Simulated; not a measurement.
Values are calculated unless marked as measured or tabulated.
Bi+, 82 electrons, occupied as [Hg] 7p2 (not the ground configuration). Level of theory: Dirac Kohn-Sham, LDA (Slater exchange, Perdew-Wang correlation), spin-unpolarised, spherical densities, finite nucleus; open shells fill j = l - 1/2 first; Fermi nuclear charge, rms radius 5.5211 fm (a radial shooting solver on a logarithmic mesh with Libxc functionals).

Radial electron density D(r) = 4 pi r^2 rho(r):

| r (bohr) | D(r) (e/bohr) |
|---|---|
| 0.001168 | 16.79 |
| 0.001371 | 20.97 |
| 0.001609 | 26.02 |
| 0.001903 | 32.39 |
| 0.002233 | 39.56 |
| 0.002642 | 48.31 |
| 0.0031 | 57.76 |
| 0.003638 | 68.16 |
| 0.004304 | 79.77 |
| 0.00505 | 90.99 |
| 0.005974 | 102.2 |
| 0.007011 | 111.4 |
| 0.008228 | 118.3 |
| 0.009733 | 122.1 |
| 0.01142 | 122.2 |
| 0.01351 | 118.9 |
| 0.01586 | 113.9 |
| 0.01861 | 109.5 |
| 0.02201 | 108.5 |
| 0.02583 | 113.4 |
| 0.03055 | 125.1 |
| 0.03585 | 139.6 |
| 0.04208 | 152.0 |
| 0.04977 | 156.3 |
| 0.05841 | 149.5 |
| 0.0691 | 135.4 |
| 0.08108 | 125.1 |
| 0.09515 | 126.4 |
| 0.1126 | 138.6 |
| 0.1321 | 147.6 |
| 0.155 | 140.4 |
| 0.1834 | 115.3 |
| 0.2152 | 91.57 |
| 0.2545 | 85.00 |
| 0.2987 | 94.07 |
| 0.3505 | 99.84 |
| 0.4147 | 88.04 |
| 0.4866 | 64.68 |
| 0.5756 | 42.66 |
| 0.6755 | 31.63 |
| 0.7927 | 27.35 |
| 0.9377 | 23.75 |
| 1.1 | 18.72 |
| 1.302 | 12.89 |
| 1.528 | 8.288 |
| 1.793 | 5.010 |
| 2.121 | 2.705 |
| 2.489 | 1.298 |
| 2.944 | 0.5025 |
| 3.455 | 0.2667 |
| 4.054 | 0.3381 |
| 4.796 | 0.4835 |
| 5.628 | 0.5015 |
| 6.657 | 0.3625 |
| 7.813 | 0.1860 |
| 9.168 | 0.06567 |
| 10.85 | 0.01422 |
| 12.73 | 0.002103 |
| 15.06 | 0.0001675 |

D(r) has 5 maxima, at r = 0.0105, 0.0486, 0.135, 0.345, 5.28 bohr, and minima at 0.0210, 0.0864, 0.247, 3.54 bohr, inside which lie 2.05, 11.01, 30.17, 80.12 electrons.

Cost: the run behind this took 0.27 s (wall time) on one thread (processor not recorded).
